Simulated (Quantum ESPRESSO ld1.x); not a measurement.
The run below uses ld1.x (Quantum ESPRESSO 7.5).

```
 &input
    zed=65.0,
    iswitch=1,
    rel=2,
    dft='RXC-VWN',
    config='[Xe] 4f7',
    rel_dist='energy',
    verbosity='high',
    lsmall=.true.,
    prefix='ld1',
    max_out_wfc=37,
    file_charge='ld1.rho',
 /
```

Command: `OMP_NUM_THREADS=1 ld1.x < ld1.in > ld1.out`

It prints (banner and zero overlaps left out):

```
     Program LD1 v.7.5 starts

     --------------------------- All-electron run ----------------------------

     dirac relativistic calculation

     atomic number is 65.00
     dft =RXC-VWN   lsd =0 sic =0 latt =0  beta=0.20 tr2=1.0E-14
     Exchange-correlation= RXC-VWN
                           (   3   2   0   0   0   0   0)
     mesh =2099 r(mesh) = 100.44524 a.u. xmin = -8.00 dx = 0.00800
     1 Ry =  13.60569312 eV, c = 137.03599908

     n l j   nl                  e(Ry)          e(Ha)          e(eV)
     Spin orbit split results
     1 0 0.5 1S 1( 2.00)   -3786.758408160   -1893.379204080 -51521.4728323
     2 0 0.5 2S 1( 2.00)    -631.543845064    -315.771922532  -8592.5917497
     2 1 0.5 2P 1( 2.00)    -600.963016926    -300.481508463  -8176.5183866
     2 1 1.5 2P 1( 4.00)    -546.719862445    -273.359931223  -7438.5026727
     3 0 0.5 3S 1( 2.00)    -143.290228768     -71.645114384  -1949.5628801
     3 1 0.5 3P 1( 2.00)    -129.878462939     -64.939231470  -1767.0865100
     3 1 1.5 3P 1( 4.00)    -118.677286880     -59.338643440  -1614.6867460
     4 0 0.5 4S 1( 2.00)     -31.518954232     -15.759477116   -428.8372188
     4 1 0.5 4P 1( 2.00)     -26.242432240     -13.121216120   -357.0464799
     4 1 1.5 4P 1( 4.00)     -23.712576940     -11.856288470   -322.6260450
     3 2 1.5 3D 1( 4.00)     -95.399058184     -47.699529092  -1297.9703099
     3 2 2.5 3D 1( 6.00)     -92.943021091     -46.471510545  -1264.5542229
     5 0 0.5 5S 1( 2.00)      -6.837691593      -3.418845797    -93.0315335
     5 1 0.5 5P 1( 2.00)      -5.300776316      -2.650388158    -72.1207359
     5 1 1.5 5P 1( 4.00)      -4.908467467      -2.454233733    -66.7831021
     4 2 1.5 4D 1( 4.00)     -14.968743221      -7.484371610   -203.6601267
     4 2 2.5 4D 1( 6.00)     -14.505691390      -7.252845695   -197.3599856
     4 3 2.5 4F 1( 6.00)      -4.053851969      -2.026925984    -55.1554659
     4 3 3.5 4F 1( 1.00)      -3.986422495      -1.993211247    -54.2380411
     Averaged results
     1 0     1S 1( 2.00)   -3786.758408160   -1893.379204080 -51521.4728323
     2 0     2S 1( 2.00)    -631.543845064    -315.771922532  -8592.5917497
     2 1     2P 1( 6.00)    -564.800913939    -282.400456970  -7684.5079106
     3 0     3S 1( 2.00)    -143.290228768     -71.645114384  -1949.5628801
     3 1     3P 1( 6.00)    -122.411012233     -61.205506116  -1665.4866673
     4 0     4S 1( 2.00)     -31.518954232     -15.759477116   -428.8372188
     4 1     4P 1( 6.00)     -24.555862040     -12.277931020   -334.0995233
     3 2     3D 1(10.00)     -93.925435928     -46.962717964  -1277.9206577
     5 0     5S 1( 2.00)      -6.837691593      -3.418845797    -93.0315335
     5 1     5P 1( 6.00)      -5.039237083      -2.519618542    -68.5623133
     4 2     4D 1(10.00)     -14.690912122      -7.345456061   -199.8800420
     4 3     4F 1( 7.00)      -4.015320841      -2.007660420    -54.6312232

     final scf error:  9.7E-15 reached in  30 iterations

     Etot =  -23375.958121 Ry,  -11687.979061 Ha, -318046.112651 eV

     Ekin =   25484.637755 Ry,   12742.318878 Ha,  346736.160651 eV
     Encl =  -57294.918657 Ry,  -28647.459328 Ha, -779537.080752 eV
     Eh   =    8888.674680 Ry,    4444.337340 Ha,  120936.579963 eV
     Exc  =    -454.351899 Ry,    -227.175950 Ha,   -6181.772512 eV

     normalization and overlap integrals

     s(1S/1S) =  1.000000  <r> =   0.0216  <r2> =    0.0006  r(max) =   0.0138
     LC norm =  0.94164214 + SC norm =  0.05835786 =  1.00000000
     s(2S/2S) =  1.000000  <r> =   0.0913  <r2> =    0.0099  r(max) =   0.0781
     LC norm =  0.98705819 + SC norm =  0.01294181 =  1.00000000
     s(2P/2P) =  1.000000  <r> =   0.0761  <r2> =    0.0072  r(max) =   0.0590
     LC norm =  0.98699862 + SC norm =  0.01300138 =  1.00000000
     s(2P/2P) =  1.000000  <r> =   0.0830  <r2> =    0.0084  r(max) =   0.0649
     LC norm =  0.98796653 + SC norm =  0.01203347 =  1.00000000
     s(3S/3S) =  1.000000  <r> =   0.2398  <r2> =    0.0658  r(max) =   0.2208
     LC norm =  0.99588398 + SC norm =  0.00411602 =  1.00000000
     s(3P/3P) =  1.000000  <r> =   0.2292  <r2> =    0.0611  r(max) =   0.2071
     LC norm =  0.99593709 + SC norm =  0.00406291 =  1.00000000
     s(3P/3P) =  1.000000  <r> =   0.2424  <r2> =    0.0681  r(max) =   0.2208
     LC norm =  0.99621088 + SC norm =  0.00378912 =  1.00000000
     s(4S/4S) =  1.000000  <r> =   0.5414  <r2> =    0.3311  r(max) =   0.5074
     LC norm =  0.99867488 + SC norm =  0.00132512 =  1.00000000
     s(4P/4P) =  1.000000  <r> =   0.5519  <r2> =    0.3468  r(max) =   0.5074
     LC norm =  0.99875036 + SC norm =  0.00124964 =  1.00000000
     s(4P/4P) =  1.000000  <r> =   0.5817  <r2> =    0.3850  r(max) =   0.5367
     LC norm =  0.99885002 + SC norm =  0.00114998 =  1.00000000
     s(3D/3D) =  1.000000  <r> =   0.2144  <r2> =    0.0541  r(max) =   0.1751
     LC norm =  0.99632350 + SC norm =  0.00367650 =  1.00000000
     s(3D/3D) =  1.000000  <r> =   0.2185  <r2> =    0.0561  r(max) =   0.1779
     LC norm =  0.99640199 + SC norm =  0.00359801 =  1.00000000
     s(5S/5S) =  1.000000  <r> =   1.2714  <r2> =    1.8116  r(max) =   1.1567
     LC norm =  0.99969640 + SC norm =  0.00030360 =  1.00000000
     s(5P/5P) =  1.000000  <r> =   1.3953  <r2> =    2.1929  r(max) =   1.2431
     LC norm =  0.99974817 + SC norm =  0.00025183 =  1.00000000
     s(5P/5P) =  1.000000  <r> =   1.4738  <r2> =    2.4445  r(max) =   1.3147
     LC norm =  0.99977225 + SC norm =  0.00022775 =  1.00000000
     s(4D/4D) =  1.000000  <r> =   0.6131  <r2> =    0.4360  r(max) =   0.5410
     LC norm =  0.99901466 + SC norm =  0.00098534 =  1.00000000
     s(4D/4D) =  1.000000  <r> =   0.6235  <r2> =    0.4507  r(max) =   0.5497
     LC norm =  0.99904130 + SC norm =  0.00095870 =  1.00000000
     s(4F/4F) =  1.000000  <r> =   0.7762  <r2> =    0.7587  r(max) =   0.5410
     LC norm =  0.99939117 + SC norm =  0.00060883 =  1.00000000
     s(4F/4F) =  1.000000  <r> =   0.7848  <r2> =    0.7762  r(max) =   0.5453
     LC norm =  0.99940124 + SC norm =  0.00059876 =  1.00000000

     LC charge = 60.68973902 + SC charge =  0.31026098 = 61.00000000

     ------------------------ End of All-electron run ------------------------
```

Run on one thread of a shared host, so times are rough (Intel(R) Xeon(R) Processor @ 2.60GHz): 0.69 s of CPU time, 0.71 s wall, 30 iterations on 2099 mesh points.
